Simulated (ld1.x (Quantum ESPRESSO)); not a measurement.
Building the ultrasoft potential for Ni (PBE, scalar-relativistic).

The input file (ld1.x (Quantum ESPRESSO) 7.5):

```
&input
   title='Ni', zed=28., rel=1, dft='PBE', iswitch=3,
   config='[Ar] 3d8 4s1 4p1',
   nld=3, rlderiv=1.65, eminld=-10.0, emaxld=5.0, deld=0.04
 /
 &inputp
   pseudotype=3, tm=.true., lloc=-1, rcloc=0.90,
   nlcc=.true., new_core_ps=.true., rcore=0.65,
   file_pseudopw='Ni.UPF', file_wfcaegen='ae.wfc', file_wfcncgen='nc.wfc', file_beta='beta', file_chi='chi', file_wfcusgen='us.wfc'
 /
6
3S  1  0   2.00   0.00  1.10  1.50  0.0
4S  2  0   1.00   0.00  1.10  1.50  0.0
3P  2  1   6.00   0.00  1.35  1.45  0.0
4P  3  1   1.00   0.00  1.35  1.45  0.0
3D  3  2   8.00   0.00  0.80  0.95  0.0
3D  3  2   0.00   1.00  0.80  0.95  0.0
 &test
   configts(1)='3s2 3p6 3d8 4s1 4p1'
 /
```

Command:

```bash
ld1.x < Ni.in > Ni.out
```

Resulting log (shortened: banner, matrices, multipoles, cross overlaps and the repeated all-electron block are left out):

```
[... start of the log left out ...]
       Zero norm: self consistency problem; state:  2 (l=  1, j=0.0)
       Zero norm: self consistency problem; state:  3 (l=  2, j=0.0)
       Zero norm: self consistency problem; state:  4 (l=  0, j=0.0)
       Zero norm: self consistency problem; state:  5 (l=  1, j=0.0)
       Zero norm: self consistency problem; state:  1 (l=  0, j=0.0)
       Zero norm: self consistency problem; state:  2 (l=  1, j=0.0)
       Zero norm: self consistency problem; state:  3 (l=  2, j=0.0)
       Zero norm: self consistency problem; state:  4 (l=  0, j=0.0)
       Zero norm: self consistency problem; state:  5 (l=  1, j=0.0)
       Zero norm: self consistency problem; state:  1 (l=  0, j=0.0)
       Zero norm: self consistency problem; state:  2 (l=  1, j=0.0)
       Zero norm: self consistency problem; state:  3 (l=  2, j=0.0)
       Zero norm: self consistency problem; state:  4 (l=  0, j=0.0)
       Zero norm: self consistency problem; state:  5 (l=  1, j=0.0)
       Zero norm: self consistency problem; state:  1 (l=  0, j=0.0)
       Zero norm: self consistency problem; state:  2 (l=  1, j=0.0)
       Zero norm: self consistency problem; state:  3 (l=  2, j=0.0)
       Zero norm: self consistency problem; state:  4 (l=  0, j=0.0)
       Zero norm: self consistency problem; state:  5 (l=  1, j=0.0)
       Zero norm: self consistency problem; state:  1 (l=  0, j=0.0)
       Zero norm: self consistency problem; state:  2 (l=  1, j=0.0)
       Zero norm: self consistency problem; state:  3 (l=  2, j=0.0)
       Zero norm: self consistency problem; state:  4 (l=  0, j=0.0)
       Zero norm: self consistency problem; state:  5 (l=  1, j=0.0)
       Zero norm: self consistency problem; state:  1 (l=  0, j=0.0)
       Zero norm: self consistency problem; state:  2 (l=  1, j=0.0)
       Zero norm: self consistency problem; state:  3 (l=  2, j=0.0)
       Zero norm: self consistency problem; state:  4 (l=  0, j=0.0)
       Zero norm: self consistency problem; state:  5 (l=  1, j=0.0)

 %%%%%%%%%%%%%%%%%%%%%%%%%%%%%%%%%%%%%%%%%%%%%%%%%%%%%%%%%%%%%%%%%%%%%%%%%%%%%%
     Error in routine run_pseudo (1):
     Errors in PS-KS equation
 %%%%%%%%%%%%%%%%%%%%%%%%%%%%%%%%%%%%%%%%%%%%%%%%%%%%%%%%%%%%%%%%%%%%%%%%%%%%%%

     stopping ...
```

The run stopped because the pseudo-atom solver did not find the valence states with the expected number of nodes, which is the usual sign of a ghost state.

The run took about 0.89 s on one core of a shared server CPU.
